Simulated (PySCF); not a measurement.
**The 4-electron isoelectronic series, spin-free X2C**

Calculated with PySCF 2.14 from differences of total energies of unrestricted determinants, without spin-orbit coupling. Each ion has its own even-tempered basis scaled to its charge (18s8p5d5f4g for the first); frozen: nothing. Ionisation energies in eV, correlation energies of the ion in mhartree.

```
  ion  configuration      UHF      LDA      PBE     PBE0   r2SCAN  MP2 (all electrons)  E_corr MP2  NIST (with spin-orbit, Breit and QED)
Ir⁷³⁺  [He] 2s2 (1S)  21231.8  21220.7  21241.4  21239.3  21228.9              21236.4      -253.2                         21200 ± 90 (t)
Pt⁷⁴⁺  [He] 2s2 (1S)  21876.1  21864.7  21885.9  21883.8  21873.1              21880.7      -252.3                         21840 ± 90 (t)
Au⁷⁵⁺  [He] 2s2 (1S)  22533.7  22522.0  22543.7  22541.6  22530.7              22538.2      -251.5                        22500 ± 100 (t)
Hg⁷⁶⁺  [He] 2s2 (1S)  23204.8  23192.7  23215.1  23212.9  23201.8              23209.3      -250.7                        23170 ± 110 (t)
Tl⁷⁷⁺  [He] 2s2 (1S)  23889.9  23877.4  23900.4  23898.1  23886.8              23894.2      -250.1                        23850 ± 120 (t)
Pb⁷⁸⁺  [He] 2s2 (1S)  24589.1  24576.3  24599.8  24597.4  24586.0              24593.4      -249.5                        24550 ± 120 (t)
Bi⁷⁹⁺  [He] 2s2 (1S)  25302.8  25289.6  25313.8  25311.4  25299.7              25307.0      -248.9                        25260 ± 140 (t)
Po⁸⁰⁺  [He] 2s2 (1S)  26031.3  26017.9  26042.6  26040.1  26028.3              26035.5      -248.4                        25990 ± 150 (t)
At⁸¹⁺  [He] 2s2 (1S)  26775.0  26761.2  26786.6  26784.0  26772.0              26779.2      -248.0                        26730 ± 160 (t)
Rn⁸²⁺  [He] 2s2 (1S)  27533.9  27519.6  27545.7  27543.1  27530.8              27538.0      -247.8                        27490 ± 170 (t)
```

Each ion has its own basis, so a series isn't perfectly smooth.

NIST values marked (s) are semi-empirical, (t) theoretical. Open shells are high-spin determinants of the terms that Hund's rules give.

MP2 underrates the 2s², 2p² near-degeneracy of four-electron ions.

At high Z the X2C-1e correlation energies are inflated by the missing two-electron picture change in the 1s pairs.
